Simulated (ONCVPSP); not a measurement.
## astatine ONCV: all-electron and pseudo phase curves

ONCVPSP 4.0.1 input, shortened (lines: element, Z, core and valence counts, functional; n l f; lmax; l rc ep ncon nbas qcut; lloc lpopt rc5 dvloc0; l nproj debl; icmod fcfact rcfact), PBEsol, fully relativistic:

```
  At 85.00   12    3  -116133      upf
    1    0    2.00
    2    0    2.00
    2    1    6.00
    3    0    2.00
    3    1    6.00
    3    2   10.00
    4    0    2.00
    4    1    6.00
    4    2   10.00
    4    3   14.00
    5    0    2.00
    5    1    6.00
    5    2   10.00
    6    0    2.00
    6    1    5.00
    3
    0    1.70    0.00    4    7    2.90
    1    2.05    0.00    4    7    4.50
    2    1.35    0.00    5    9   10.50
    3    1.75    0.15    5    9    5.80
    4    5    0.95    2.00
    0    1    3.50
    1    3    2.70
    2    2    3.20
    3    2    4.00
    4    0.50    0.00
```

Open shells are filled in proportion to 2j + 1.

The phase is arctan(r·R′/R) of the radial function R(r), unwrapped; energies in Ha, scanned from -3 to 5 Ha. A pole is an energy at which the radial function vanishes at the test radius. The pseudo phase is shifted by a multiple of π to meet the all-electron one at the reference energy, and phase errors are pseudo minus all-electron; the curves can meet again beyond the range given. Levels narrower than the energy grid can be missing from the lists of poles.

Task: For each channel, where are the poles, and over which energies does the pseudopotential scatter like the atom?

Result:

```
channel  radius (bohr)  reference energy (Ha)  poles, all-electron  poles, pseudo  unbroken range about the reference energy with phases within 0.05 rad  phase error 1 Ha above the reference energy (rad)
      s           1.72                  -0.71                 2.70    -0.02, 3.39                                                           -1.4 to -0.2                                             -3.020
   p3/2           2.08                  -0.22                 2.21    -1.72, 2.21                                                             above -1.5                                             +0.000
   p1/2           2.08                  -0.33                 1.54     0.17, 1.54                                                              below 0.2                                             -3.141
   d5/2           1.37                  -1.39                 0.56           0.56                                                        the whole range                                             -0.000
   d3/2           1.37                  -1.53                 0.24           0.24                                                        the whole range                                             -0.000
   f7/2           1.77                   0.15                 2.45           2.45                                                        the whole range                                             +0.000
   f5/2           1.77                   0.15                 2.40           2.40                                                        the whole range                                             +0.001
```

Note: ghosts flagged at negative energy: s at -431.7 eV, p3/2 at -47.1 eV, s at -0.11 eV; GHOST(+) flagged for p1/2 at 5.0 eV, p3/2 at 479.5 eV. A true bound ghost makes a file unfit for plane-wave use.

Phases in the p3/2 channel:

```
E (Ha)  all-electron  pseudo
 -2.98         1.303   4.420
 -2.76         1.282   4.400
 -2.54         1.259   4.375
 -2.32         1.231   4.343
 -2.10         1.198   4.299
 -1.88         1.156   4.207
 -1.66         1.102   1.226
 -1.44         1.028   1.058
 -1.22         0.923   0.938
 -1.00         0.766   0.774
 -0.78         0.518   0.523
 -0.56         0.139   0.141
 -0.34        -0.327  -0.326
 -0.12        -0.721  -0.721
  0.10        -0.983  -0.982
  0.32        -1.149  -1.148
  0.54        -1.259  -1.259
  0.76        -1.337  -1.336
  0.98        -1.394  -1.394
  1.20        -1.439  -1.439
  1.42        -1.476  -1.476
  1.64        -1.507  -1.506
  1.86        -1.533  -1.533
  2.08        -1.557  -1.557
  2.30        -1.579  -1.579
  2.52        -1.600  -1.600
  2.74        -1.621  -1.621
  2.96        -1.642  -1.642
  3.18        -1.664  -1.664
  3.40        -1.687  -1.687
  3.62        -1.714  -1.714
  3.84        -1.745  -1.744
  4.06        -1.782  -1.782
  4.28        -1.830  -1.830
  4.50        -1.895  -1.895
  4.72        -1.989  -1.989
  4.94        -2.140  -2.140
```

Run time: the ONCVPSP run behind this took 9.9 s (wall time) on one thread (processor not recorded). The command was `oncvpspr.x < At.dat > At.out`.
